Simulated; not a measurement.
Input:
A basis named .json is the Basis Set Exchange file of that set.

Input:
```yaml
crystal:
  periodic: [false, false, false]
  atoms:
    - {symbol: Hg, position_ang: [-0.00000000, -0.00000000, -1.43698630]}
    - {symbol: Hg, position_ang: [0.00000000, 0.00000000, 1.43698630]}
basis:
  gaussian:
    orbitals: def2-TZVPPD.json
total_charge: 1
magnetization: {spin_polarized: true, initial_magnetization: 1}
correlation: {method: ccsd_t, electrons: outside_noble_gas}
```

Question: Predict the final energy.

Answer: -305.61744 Eh (CCSD(T)/def2-TZVPPD). The basis has 124 functions.

The spin state was set by rule; other spins were not relaxed.
